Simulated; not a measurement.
Input:

Input:
```yaml
crystal:
  periodic: [false, false, false]
  atoms:
    - {symbol: Re, position_ang: [0.02457323, -0.00454314, 0.02937553]}
    - {symbol: O, position_ang: [1.36280435, 0.14994258, -1.28422307]}
    - {symbol: H, position_ang: [1.60808627, 0.95355606, -1.75731350]}
    - {symbol: O, position_ang: [-1.52326197, -0.27607588, 1.06414399]}
    - {symbol: H, position_ang: [-2.16741792, 0.39624575, 1.31478142]}
basis:
  gaussian:
    orbitals: def2-TZVP
hamiltonian:
  xc: {name: HF}
magnetization: {spin_polarized: true, initial_magnetization: 3}
relax: {f_tol: 0.003, max_steps: 100}
```

Problem. What final total energy does it print?

Solution. -228.50487 Eh (HF/def2-TZVP). The basis has 114 functions.

The spin state was set by rule; other spins were not relaxed.
